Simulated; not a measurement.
Input (SVWN5/def2-TZVPD):

Input:
```yaml
crystal:
  periodic: [false, false, false]
  atoms:
    - {symbol: C, position_ang: [-0.00057125, -0.00152538, 0.99189986]}
    - {symbol: C, position_ang: [0.00057125, 0.00152538, -0.99189986]}
    - {symbol: H, position_ang: [1.07530683, 0.00252215, 1.13366731]}
    - {symbol: H, position_ang: [-0.54232627, 0.92793247, 1.13415883]}
    - {symbol: H, position_ang: [-0.53493815, -0.93568192, 1.13129715]}
    - {symbol: H, position_ang: [0.53493815, 0.93568192, -1.13129715]}
    - {symbol: H, position_ang: [-1.07530683, -0.00252215, -1.13366731]}
    - {symbol: H, position_ang: [0.54232627, -0.92793247, -1.13415883]}
basis:
  gaussian:
    orbitals: def2-TZVPD
hamiltonian:
  xc: {name: SVWN5}
```

Output:

```
Functional definition: SVWN5
integrals: 0.03 GiB planned
654 factors; their error is unknown
mean field: 0.32 GiB planned
mean field evaluation 1: about -2140.4782 eV, gradient 6.2e1 eV
mean field evaluation 2: about -2127.5511 eV, gradient 8.9e1 eV
mean field evaluation 4: about -2149.9083 eV, gradient 2.1e0 eV
mean field evaluation 8: about -2149.9169 eV, gradient 6.7e-3 eV
mean field evaluation 16: about -2149.8833 eV, gradient 5.7e-5 eV
mean field -2149.88333977 eV, -79.0067554935 hartree, gradient 5.7e-5 eV, S^2 0.000000; 0 other end points of the search recorded, 0 dependent functions left out
reference -2149.88337835 eV, -79.0067569111 hartree; 9, 9 occupied and 119, 119 virtual orbitals, 654 factors
Total energy: -2149.88337835 eV, -79.0067569111 hartree
```

This state (charge 0, singlet) is run at the relaxed geometry of the species with charge 1 and multiplicity 2.
